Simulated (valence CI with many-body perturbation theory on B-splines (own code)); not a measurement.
The numbers below are computed, except where a source is named.
## Cm⁹¹⁺: what the settings do

Method: configuration interaction combined with many-body perturbation theory (CI+MBPT): three valence electrons over a frozen Dirac-Fock core [He], a basis of 6 s, 6 p, 5 d, 3 f, 1 g functions for each j, with the one-electron correlation potential Σ1 (screened to all orders), the two-electron term Σ2, the three-electron term Σ3, Breit, model QED; selected single and double excitations, second order for the rest, scaled by the run's own slope (own B-spline code, finite nucleus).

The last digits are not significant, and no measured levels were compared; by estimate large intervals hold to a few tenths of a per cent, small ones and those within an open d or f shell to about a per cent.

The reference run has the lowest level (2s^2 2p1/2) J=1/2 and an ionisation energy of 35201.3 eV. Its largest variational space holds 3124 state functions.

Levels are named by their leading jj configuration (3d3/2^4 stands for four electrons in 3d with j = 3/2), which in mixed levels can hold well under half, so a name can repeat and another be missing. Letters in brackets count levels of one name in rising energy.

| Level | Reference (Ry) | Shift (cm⁻¹) |
| --- | --- | --- |
| (2s 2p1/2^2) J=1/2 | 32.25 | +161 |
| (2s^2 2p3/2) J=3/2 | 371.06 | -43 |
| (2s 2p1/2 2p3/2) J=3/2 [a] | 393.89 | -174 |
| (2s 2p1/2 2p3/2) J=5/2 | 397.01 | +9.3 |
| (2s 2p1/2 2p3/2) J=3/2 [b] | 405.33 | +212 |
| (2s 2p1/2 2p3/2) J=1/2 | 405.43 | +153 |
| (2p1/2^2 2p3/2) J=3/2 | 438.13 | +152 |
| (2s 2p3/2^2) J=5/2 | 766.38 | -102 |
| (2s 2p3/2^2) J=1/2 | 778.12 | +232 |
| (2s 2p3/2^2) J=3/2 | 778.18 | +209 |
| (2p1/2 2p3/2^2) J=3/2 | 803.62 | -71 |
| (2p1/2 2p3/2^2) J=5/2 | 805.02 | +144 |

The ionisation energy moves by -0.033 eV.

(1) Which of these changes was made?
A. size limit of the variational space 10000 → 3000; scale of Σ1 1 → 0.8
B. natural orbitals for correlation on → off
C. highest l with Σ1, explicit Σ2 and valence Breit (higher l get mean screening factors) 3 → 2
D. scale of Σ2 1 → -1

Results:

(1) C. highest l with Σ1, explicit Σ2 and valence Breit (higher l get mean screening factors) 3 → 2.

Run times: 5 timed runs behind this took 5.2 to 7.8 s of wall time each (median 6.6 s), on one thread of Arm Neoverse N1. The hosts were shared with other jobs, which can slow a run.
